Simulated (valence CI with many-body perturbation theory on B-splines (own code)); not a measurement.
# Level structure of Cn46+

Calculated by relativistic CI+MBPT: six valence electrons over a frozen Dirac-Fock core [Kr] 4d10 4f14, a basis of 9 s, 9 p, 8 d, 6 f, 3 g, 1 h functions for each j, with the one-electron correlation potential Σ1 (screened to all orders), the two-electron term Σ2, the three-electron term Σ3, Breit, model QED; selected single and double excitations, second order for the rest, scaled by the run's own slope (own B-spline code, finite nucleus).

The last digits are not significant, and no measured levels were compared; by estimate large intervals hold to a few tenths of a per cent, small ones and those within an open d or f shell to about a per cent. The list stops below the first excitations out of the core. The start configuration was taken from a lighter ion of the sequence.

Levels 1 to 14 of 14, with energies above the lowest level, (5s^2 5p1/2^2 5p3/2^2) J=2. "Leading %" is the weight of the configuration and term that name the level; weights of strongly mixed levels are sums over their largest components and can fall short, and the name can then belong to a minority configuration. In the jj column 3d3/2^4 stands for four electrons in 3d with j = 3/2.

```csv
No.,Configuration,Term,J,E (cm⁻¹),Leading %,Leading jj,Second component,g
1,5s²5p⁴,³P,2,0,67,5s^2 5p1/2^2 5p3/2^2 (100 %),32 % 5s²5p⁴ ¹D,1.333
2,5s²5p⁴,¹S,0,63094,65,5s^2 5p1/2^2 5p3/2^2 (100 %),34 % 5s²5p⁴ ³P,
3,5s²5p³5d,³D°,2,1356000,32,5s^2 5p1/2^2 5p3/2 5d3/2 (99 %),20 % 5s²5p³5d ³F°,1.049
4,5s²5p³5d,³P°,0,1374700,64,5s^2 5p1/2^2 5p3/2 5d3/2 (100 %),24 % 5s²5p³5d ⁵D°,
5,5s²5p³5d,³D°,1,1383000,34,5s^2 5p1/2^2 5p3/2 5d3/2 (99 %),28 % 5s²5p³5d ³P°,1.099
6,5s²5p³5d,³F°,3,1385000,28,5s^2 5p1/2^2 5p3/2 5d3/2 (98 %),21 % 5s²5p³5d ³G°,1.083
7,5s²5p³5d,³F°,4,1719400,51,5s^2 5p1/2^2 5p3/2 5d5/2 (100 %),24 % 5s²5p³5d ⁵D°,1.251
8,5s²5p³5d,³D°,2,1752800,34,5s^2 5p1/2^2 5p3/2 5d5/2 (99 %),22 % 5s²5p³5d ³P°,1.230
9,5s²5p³5d,³D°,3,1822900,46,5s^2 5p1/2^2 5p3/2 5d5/2 (98 %),16 % 5s²5p³5d ¹F°,1.216
10,5s²5p³5d,³D°,1,1849000,33,5s^2 5p1/2^2 5p3/2 5d5/2 (99 %),28 % 5s²5p³5d ³P°,1.063
11,5s²5p⁴,³P,1,2126900,99,5s^2 5p1/2 5p3/2^3 (99 %),,1.497
12,5s²5p⁴,¹D,2,2154800,67,5s^2 5p1/2 5p3/2^3 (99 %),32 % 5s²5p⁴ ³P,1.157
13,5s²5p²5d²,³F,2,2734200,41,5s^2 5p1/2^2 5d3/2^2 (99 %),22 % 5s²5p²5d² ⁵G,0.775
14,5s²5p²5d²,³P,0,2796700,59,5s^2 5p1/2^2 5d3/2^2 (99 %),25 % 5s²5p²5d² ⁵D,
```

The ionisation energy to 5s²5p³ ²P°3/2 of the next ion comes out as 1936.2 eV. All 14 levels together are meant to be complete up to 2968300 cm⁻¹.

Run time: the calculation behind this needed 7.6 min of wall time on one thread of Intel Xeon at 2.3 GHz. The host was shared with other jobs.
